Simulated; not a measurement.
Reactions of `C#CB(O)F`.

Gas-phase electronic energies from the program, PBE0-D4/def2-TZVP geometries. CBS: MP2 limit from def2 TZ/QZ plus the TZ coupled-cluster correction, frozen cores. This one scheme is used for every species. def2 core potentials past Kr. For Br, Ge, In outer-core shells are correlated without core-valence functions, which leaves a few kJ/mol of doubt a bond. Scalar relativity is left out up to krypton. One conformer a species, not always the lowest.

(1) Order these by ΔE at CCSD(T)/CBS, lowest first. (An estimate is asked.)
A. `C#CB(O)F` + HBr → `OB(F)Br` + `C#C`
B. `C#CB(O)F` + CH₃OH → `COB(O)F` + `C#C`
C. `C#CB(O)F` + `[InH3]` → `C#CBF` + `[OH][InH2]`
D. `C#CB(O)F` + `F[SiH2]Cl` → `C#C[SiH](F)Cl` + `OBF`
E. `C#CB(O)F` + `C=C(O)C(=C)F` → `C=C(F)B(O)F` + `C#CC(=C)O`
F. `C#CB(O)F` + `N#CCBr` → `C#CBO` + `N#CC(F)Br`
G. `C#CB(O)F` + CH₃SH → `CSB(O)F` + `C#C`
H. `C#CB(O)F` + `[Cl][GeH2][SiH2]Br` → `OB(F)[SiH2]Br` + `C#[C][GeH2][Cl]`

Largest T1 diagnostic: 0.017, for `[OH][InH2]`.

## Answers

(1) B (-85.4 kJ/mol), A (-28.4 kJ/mol), G (-20.2 kJ/mol), D (-1.6 kJ/mol), E (+36.1 kJ/mol), H (+55.0 kJ/mol), C (+92.8 kJ/mol), F (+249.3 kJ/mol).

Wall times of runs on species here (2 to 11 atoms): PBE0-D4/def2-TZVP relaxation (23 runs), 2.4 to 52 s each; PBE0-D4/def2-TZVP vibrational analysis (21 runs), 3.5 s to 3 min each. They ran on 2 to 4 threads of various AMD EPYC, Arm Neoverse and Intel Xeon processors (where recorded). Some hosts were shared with other jobs. The program was a development build.
